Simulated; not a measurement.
# Molecular dynamics of BBrFH3

input.yaml

```yaml
crystal:
  periodic: [false, false, false]
  atoms:
    - { symbol: B, position_ang: [0.010964, -0.183478, 0.048449] }
    - { symbol: F, position_ang: [0.005036, 0.14993, 1.533541] }
    - { symbol: H, position_ang: [1.064755, 0.087428, -0.45787] }
    - { symbol: H, position_ang: [-1.061113, 0.019621, -0.451286] }
    - { symbol: Br, position_ang: [0.08083, -2.311439, 0.586564] }
    - { symbol: H, position_ang: [0.044226, -1.045262, 1.662903] }
basis:
  gaussian: { orbitals: def2-SVP }
hamiltonian:
  xc: pbe0
md:
  timestep: 0.5
  n_steps: 200
  ensemble: nve
  temperature: 100.0
  initial_velocities: maxwell_boltzmann
  seed: 5893
```

Launched with:

```bash
$ dft run input.yaml --threads 1 --pin off --max-ram 2048MiB --backend cpu --events-out ev --progress --plain --runs-dir out
```

It starts at the highest image of a converged band, a first-order saddle point between two minima.

Output, in part (one step line in 4, the closing report, with atoms numbered from 0):

```
md step     0: t =     0.00 fs  T =   100.0 K  F+E_penalty+E_count = -73465.50714946 eV  E_kin = 0.051704 eV  conserved = -73465.45544546 eV  (24 SCF iters)
md step     4: t =     2.00 fs  T =    75.9 K  F+E_penalty+E_count = -73465.49455015 eV  E_kin = 0.039222 eV  conserved = -73465.45532791 eV  (23 SCF iters)
md step     8: t =     4.00 fs  T =    45.6 K  F+E_penalty+E_count = -73465.47887311 eV  E_kin = 0.023598 eV  conserved = -73465.45527478 eV  (24 SCF iters)
md step    12: t =     6.00 fs  T =    35.0 K  F+E_penalty+E_count = -73465.47341389 eV  E_kin = 0.018104 eV  conserved = -73465.45530992 eV  (23 SCF iters)
md step    16: t =     8.00 fs  T =    36.4 K  F+E_penalty+E_count = -73465.47405911 eV  E_kin = 0.018820 eV  conserved = -73465.45523930 eV  (24 SCF iters)
md step    20: t =    10.00 fs  T =    73.8 K  F+E_penalty+E_count = -73465.49341103 eV  E_kin = 0.038155 eV  conserved = -73465.45525638 eV  (25 SCF iters)
md step    24: t =    12.00 fs  T =   138.7 K  F+E_penalty+E_count = -73465.52704858 eV  E_kin = 0.071699 eV  conserved = -73465.45534950 eV  (31 SCF iters)
md step    28: t =    14.00 fs  T =   195.9 K  F+E_penalty+E_count = -73465.55658251 eV  E_kin = 0.101280 eV  conserved = -73465.45530213 eV  (30 SCF iters)
md step    32: t =    16.00 fs  T =   261.8 K  F+E_penalty+E_count = -73465.59064644 eV  E_kin = 0.135358 eV  conserved = -73465.45528797 eV  (30 SCF iters)
md step    36: t =    18.00 fs  T =   348.3 K  F+E_penalty+E_count = -73465.63541663 eV  E_kin = 0.180089 eV  conserved = -73465.45532757 eV  (30 SCF iters)
md step    40: t =    20.00 fs  T =   457.6 K  F+E_penalty+E_count = -73465.69180583 eV  E_kin = 0.236598 eV  conserved = -73465.45520752 eV  (30 SCF iters)
md step    44: t =    22.00 fs  T =   630.2 K  F+E_penalty+E_count = -73465.78118834 eV  E_kin = 0.325823 eV  conserved = -73465.45536516 eV  (29 SCF iters)
md step    48: t =    24.00 fs  T =   806.5 K  F+E_penalty+E_count = -73465.87259438 eV  E_kin = 0.416998 eV  conserved = -73465.45559632 eV  (29 SCF iters)
md step    52: t =    26.00 fs  T =   902.3 K  F+E_penalty+E_count = -73465.92208168 eV  E_kin = 0.466526 eV  conserved = -73465.45555553 eV  (30 SCF iters)
md step    56: t =    28.00 fs  T =   939.8 K  F+E_penalty+E_count = -73465.94138937 eV  E_kin = 0.485906 eV  conserved = -73465.45548365 eV  (29 SCF iters)
md step    60: t =    30.00 fs  T =   955.7 K  F+E_penalty+E_count = -73465.94961447 eV  E_kin = 0.494160 eV  conserved = -73465.45545444 eV  (30 SCF iters)
md step    64: t =    32.00 fs  T =   967.6 K  F+E_penalty+E_count = -73465.95557842 eV  E_kin = 0.500308 eV  conserved = -73465.45527048 eV  (30 SCF iters)
md step    68: t =    34.00 fs  T =  1032.8 K  F+E_penalty+E_count = -73465.98930670 eV  E_kin = 0.533985 eV  conserved = -73465.45532123 eV  (30 SCF iters)
md step    72: t =    36.00 fs  T =  1120.4 K  F+E_penalty+E_count = -73466.03489706 eV  E_kin = 0.579301 eV  conserved = -73465.45559620 eV  (30 SCF iters)
md step    76: t =    38.00 fs  T =  1128.7 K  F+E_penalty+E_count = -73466.03910429 eV  E_kin = 0.583558 eV  conserved = -73465.45554637 eV  (41 SCF iters)
md step    80: t =    40.00 fs  T =  1075.2 K  F+E_penalty+E_count = -73466.01127361 eV  E_kin = 0.555900 eV  conserved = -73465.45537359 eV  (39 SCF iters)
md step    84: t =    42.00 fs  T =  1027.1 K  F+E_penalty+E_count = -73465.98640097 eV  E_kin = 0.531033 eV  conserved = -73465.45536793 eV  (39 SCF iters)
md step    88: t =    44.00 fs  T =   997.0 K  F+E_penalty+E_count = -73465.97073773 eV  E_kin = 0.515497 eV  conserved = -73465.45524091 eV  (27 SCF iters)
md step    92: t =    46.00 fs  T =  1033.1 K  F+E_penalty+E_count = -73465.98930219 eV  E_kin = 0.534131 eV  conserved = -73465.45517143 eV  (30 SCF iters)
md step    96: t =    48.00 fs  T =  1150.0 K  F+E_penalty+E_count = -73466.05004668 eV  E_kin = 0.594580 eV  conserved = -73465.45546636 eV  (28 SCF iters)
md step   100: t =    50.00 fs  T =  1235.1 K  F+E_penalty+E_count = -73466.09414934 eV  E_kin = 0.638583 eV  conserved = -73465.45556634 eV  (33 SCF iters)
md step   104: t =    52.00 fs  T =  1241.4 K  F+E_penalty+E_count = -73466.09735659 eV  E_kin = 0.641869 eV  conserved = -73465.45548754 eV  (33 SCF iters)
md step   108: t =    54.00 fs  T =  1201.6 K  F+E_penalty+E_count = -73466.07671089 eV  E_kin = 0.621253 eV  conserved = -73465.45545758 eV  (25 SCF iters)
md step   112: t =    56.00 fs  T =  1143.8 K  F+E_penalty+E_count = -73466.04667838 eV  E_kin = 0.591405 eV  conserved = -73465.45527314 eV  (25 SCF iters)
md step   116: t =    58.00 fs  T =  1153.6 K  F+E_penalty+E_count = -73466.05156426 eV  E_kin = 0.596449 eV  conserved = -73465.45511543 eV  (24 SCF iters)
md step   120: t =    60.00 fs  T =  1280.9 K  F+E_penalty+E_count = -73466.11773622 eV  E_kin = 0.662255 eV  conserved = -73465.45548150 eV  (24 SCF iters)
md step   124: t =    62.00 fs  T =  1380.6 K  F+E_penalty+E_count = -73466.16949486 eV  E_kin = 0.713833 eV  conserved = -73465.45566137 eV  (34 SCF iters)
md step   128: t =    64.00 fs  T =  1369.3 K  F+E_penalty+E_count = -73466.16340560 eV  E_kin = 0.707963 eV  conserved = -73465.45544231 eV  (24 SCF iters)
md step   132: t =    66.00 fs  T =  1322.5 K  F+E_penalty+E_count = -73466.13914068 eV  E_kin = 0.683776 eV  conserved = -73465.45536501 eV  (25 SCF iters)
md step   136: t =    68.00 fs  T =  1280.0 K  F+E_penalty+E_count = -73466.11718780 eV  E_kin = 0.661835 eV  conserved = -73465.45535250 eV  (25 SCF iters)
md step   140: t =    70.00 fs  T =  1262.8 K  F+E_penalty+E_count = -73466.10808075 eV  E_kin = 0.652924 eV  conserved = -73465.45515712 eV  (24 SCF iters)
md step   144: t =    72.00 fs  T =  1337.7 K  F+E_penalty+E_count = -73466.14698960 eV  E_kin = 0.691652 eV  conserved = -73465.45533768 eV  (24 SCF iters)
md step   148: t =    74.00 fs  T =  1431.2 K  F+E_penalty+E_count = -73466.19556197 eV  E_kin = 0.739963 eV  conserved = -73465.45559905 eV  (27 SCF iters)
md step   152: t =    76.00 fs  T =  1435.7 K  F+E_penalty+E_count = -73466.19779878 eV  E_kin = 0.742309 eV  conserved = -73465.45548945 eV  (24 SCF iters)
md step   156: t =    78.00 fs  T =  1388.2 K  F+E_penalty+E_count = -73466.17314136 eV  E_kin = 0.717756 eV  conserved = -73465.45538512 eV  (24 SCF iters)
md step   160: t =    80.00 fs  T =  1340.6 K  F+E_penalty+E_count = -73466.14849107 eV  E_kin = 0.693137 eV  conserved = -73465.45535390 eV  (26 SCF iters)
md step   164: t =    82.00 fs  T =  1322.1 K  F+E_penalty+E_count = -73466.13879152 eV  E_kin = 0.683600 eV  conserved = -73465.45519112 eV  (25 SCF iters)
md step   168: t =    84.00 fs  T =  1392.6 K  F+E_penalty+E_count = -73466.17533868 eV  E_kin = 0.720011 eV  conserved = -73465.45532791 eV  (24 SCF iters)
md step   172: t =    86.00 fs  T =  1486.9 K  F+E_penalty+E_count = -73466.22445089 eV  E_kin = 0.768781 eV  conserved = -73465.45566952 eV  (24 SCF iters)
md step   176: t =    88.00 fs  T =  1468.7 K  F+E_penalty+E_count = -73466.21487782 eV  E_kin = 0.759352 eV  conserved = -73465.45552575 eV  (25 SCF iters)
md step   180: t =    90.00 fs  T =  1385.5 K  F+E_penalty+E_count = -73466.17162060 eV  E_kin = 0.716338 eV  conserved = -73465.45528298 eV  (24 SCF iters)
md step   184: t =    92.00 fs  T =  1338.4 K  F+E_penalty+E_count = -73466.14732158 eV  E_kin = 0.692011 eV  conserved = -73465.45531108 eV  (25 SCF iters)
md step   188: t =    94.00 fs  T =  1331.4 K  F+E_penalty+E_count = -73466.14367410 eV  E_kin = 0.688408 eV  conserved = -73465.45526620 eV  (24 SCF iters)
md step   192: t =    96.00 fs  T =  1383.6 K  F+E_penalty+E_count = -73466.17064525 eV  E_kin = 0.715398 eV  conserved = -73465.45524716 eV  (25 SCF iters)
md step   196: t =    98.00 fs  T =  1485.7 K  F+E_penalty+E_count = -73466.22373446 eV  E_kin = 0.768155 eV  conserved = -73465.45557957 eV  (26 SCF iters)
md step   200: t =   100.00 fs  T =  1507.1 K  F+E_penalty+E_count = -73466.23483567 eV  E_kin = 0.779208 eV  conserved = -73465.45562719 eV  (28 SCF iters)
Total energy: -73466.23486071 eV, -2699.8343339286 hartree
Atom 0 at    -0.049640     0.967973     0.286736 Å, force    -0.149071     0.282008    -0.148070 eV/Å
Atom 1 at    -0.023307     1.330777     1.553335 Å, force    -0.008419    -0.115813    -0.064014 eV/Å
Atom 2 at     0.999846     0.848719    -0.299358 Å, force     0.079462    -0.115378     0.074880 eV/Å
Atom 3 at    -1.127375     0.863436    -0.264385 Å, force     0.072196    -0.089241     0.160633 eV/Å
Atom 4 at     0.100745    -2.736316     0.545110 Å, force    -0.099003    -0.297380     0.360082 eV/Å
Atom 5 at    -0.219150    -3.575006     1.675066 Å, force     0.104835     0.335805    -0.383511 eV/Å
Dipole moment:    -0.050527    -0.238390     0.075404 e Å
```

All steps were run. The conserved energy stayed within 0.057 meV per atom of its start (net change -0.03 meV per atom), so the integration is sound. The kinetic energy rose, since the run started high on the potential surface and went downhill. It ends in pieces (BFH2 + BrH), so much of that is their flight and rotation, not heat. A run of 0.1 ps of so small a system gives no equilibrium averages. The orbitals stay closed-shell, which can raise the energy where a bond breaks towards radicals; this wasn't checked here.

Between its relaxed ends the band would form B1–Br5, F2–H6 and break B1–F2, Br5–H6. These pairs go: B1–Br5 2.20 → 3.72 Å, F2–H6 1.20 → 4.91 Å, B1–F2 1.52 → 1.32 Å, Br5–H6 1.66 → 1.44 Å. In the last frame they stand as before the step (other bonds may differ from the relaxed reactants and products). It ends as BFH2 + BrH. Pairs count as bonded within 1.25 times the sum of covalent radii (0.12 Å more for H–H).

Last frame:

```xyz
6
Properties=species:S:1:pos:R:3
B -0.050 0.968 0.287
F -0.023 1.331 1.553
H 1.000 0.849 -0.299
H -1.127 0.863 -0.264
Br 0.101 -2.736 0.545
H -0.219 -3.575 1.675
```

The run took 8.6 min on 1 thread of Arm Neoverse V1 (shared host), peak memory 0.16 GiB.
